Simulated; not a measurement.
Harmonic frequencies (cm⁻¹) at PBE0-D4/def2-TZVP from the program: 56, 122, 185, 307, 464, 528, 590, 680, 712, 764, 848, 907, 925, 948, 950, 980, 1038, 1084, 1213, 1422, 2220, 2228, 2232, 2623, 2688, 3056, 3116.

Each molecule was computed in one conformer, which needn't be the lowest.

**Question.** Which molecule is it?
A. `CBS[SiH3]`
B. `CB([SiH3])S`
C. `CB[SiH2]S`
D. `[SiH3]CBS`

**Answer.** D.

Wall times of runs on species here: PBE0-D4/def2-TZVP vibrational analysis (4 runs), 2.7 to 3.5 min each. They ran on 2 threads of various AMD EPYC and Arm Neoverse processors. Shared hosts; development build.
